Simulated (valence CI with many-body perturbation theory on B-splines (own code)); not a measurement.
Values are calculated unless marked as measured or tabulated.
## Hyperfine factors and g values of Rg79+

Level of theory: valence CI with perturbative core correlation (CI+MBPT): four valence electrons over a frozen Dirac-Fock core [Ar] 3d10, radial functions for each j: 11 s, 11 p, 9 d, 7 f, 5 g, 2 h, 1 i, with the one-electron correlation potential Σ1 (screened to all orders), the two-electron term Σ2, the three-electron term Σ3, Breit, model QED; selected single and double excitations, second order for the rest (own B-spline code, finite nucleus).

The last digits are not significant, and no measured levels were compared; by estimate large intervals hold to a few tenths of a per cent, small ones and those within an open d or f shell to about a per cent. The start configuration was taken from a lighter ion of the sequence.

A/g_I is the dipole constant over the nuclear g factor μ/I (μ in nuclear magnetons, uniformly magnetised nucleus), B/Q the quadrupole constant per barn. Both hold the static response of the core; the bare values leave it out. Large factors of s and p1/2 electrons are usually good to 5 to 10 %; those of open d and f shells near neutrality can be off by tens of per cent, and small factors of p3/2, d and f electrons come from cancelling terms and can be off by a factor of two or in sign, in half-filled shells by more. B is blank for J = 1/2, where it vanishes, and for nearly pure S terms. Energies count from the lowest level. Levels with J = 0 are left out.

Levels are named by their leading jj configuration (3d3/2^4 stands for four electrons in 3d with j = 3/2), which in mixed levels can hold well under half, so a name can repeat and another be missing. Letters in brackets count levels of one name in rising energy.

```
                         Level  E (× 10³ cm⁻¹)      g  A/g_I (MHz)  A/g_I bare  B/Q (MHz/b)  B/Q bare
        (4s^2 4p1/2 4p3/2) J=1          7238.9  1.488     -1770000    -1740000       351000    344000
        (4s^2 4p1/2 4p3/2) J=2          7293.7  1.153      2350000     2290000       679000    664000
        (4s 4p1/2^2 4p3/2) J=2          8913.4  1.496      5150000     5020000       684000    669000
        (4s 4p1/2^2 4p3/2) J=1          9107.5  1.120     -4450000    -4340000       371000    363000
        (4s^2 4p1/2 4d3/2) J=2          9583.9  0.749      2260000     2210000       147000    145000
        (4s^2 4p1/2 4d3/2) J=1          9866.1  0.839     -2080000    -2030000        75700     74800
        (4s^2 4p1/2 4d5/2) J=2           11045  1.278     -1320000    -1290000        95900     93600
        (4s^2 4p1/2 4d5/2) J=3           11065  1.098      1470000     1440000       106000    103000
        (4s 4p1/2^2 4d3/2) J=1           11277  0.472     -4760000    -4650000        66600     65900
        (4s 4p1/2^2 4d3/2) J=2           11338  1.100      5050000     4930000       131000    130000
        (4s 4p1/2^2 4d5/2) J=3           12701  1.325      3310000     3230000       105000    102000
        (4s 4p1/2^2 4d5/2) J=2           12816  1.040     -3210000    -3130000        85500     83500
        (4s^2 4p1/2 4f5/2) J=3           13503  0.811      1450000     1420000        39500     35000
        (4s^2 4p1/2 4f5/2) J=2           13601  0.877     -1390000    -1350000        20200     17000
        (4s^2 4p1/2 4f7/2) J=3           13987  1.192      -997000     -971000        28600     22000
        (4s^2 4p1/2 4f7/2) J=4           13994  1.071      1080000     1060000        26900     19500
            (4s^2 4p3/2^2) J=2           14586  1.316       291000      279000        26900     26300
        (4s 4p1/2^2 4f5/2) J=2           15202  0.647     -3260000    -3180000        13600     10400
        (4s 4p1/2^2 4f5/2) J=3           15227  1.047      3290000     3220000        19300     15300
        (4s 4p1/2^2 4f7/2) J=4           15658  1.242      2490000     2440000        12700      5520
        (4s 4p1/2^2 4f7/2) J=3           15715  1.013     -2420000    -2360000        11600      5250
    (4s 4p1/2 4p3/2^2) J=2 [a]           16071  1.547      2840000     2760000        74800     73200
        (4s 4p1/2 4p3/2^2) J=3           16209  1.315      4870000     4750000        11900     11800
    (4s 4p1/2 4p3/2^2) J=1 [a]           16401  1.302      4120000     4010000      -476000   -466000
    (4s 4p1/2 4p3/2^2) J=2 [b]           16408  1.084       179000      170000       -37800    -37200
    (4s 4p1/2 4p3/2^2) J=1 [b]           16432  1.325      3310000     3220000       405000    396000
        (4s^2 4p3/2 4d3/2) J=2           17061  1.049       123000      119000       -15600    -15300
        (4s^2 4p3/2 4d3/2) J=3           17078  1.064       260000      254000       817000    801000
        (4s^2 4p3/2 4d3/2) J=1           17090  1.079       295000      287000      -334000   -328000
         (4p1/2^2 4p3/2^2) J=2           18070  1.302       458000      440000        27500     26900
        (4s^2 4p3/2 4d5/2) J=4           18228  1.237       144000      140000       833000    815000
        (4s^2 4p3/2 4d5/2) J=2           18312  1.210        86100       85600      -463000   -453000
(4s 4p1/2 4p3/2 4d3/2) J=1 [a]           18380  1.094      1660000     1620000      -322000   -316000
(4s 4p1/2 4p3/2 4d3/2) J=2 [a]           18389  1.060      1380000     1350000       -98000    -96000
```

Run time: the calculation behind this took 3.5 min (wall time) on one thread of Arm Neoverse V1. The host was shared with other jobs.
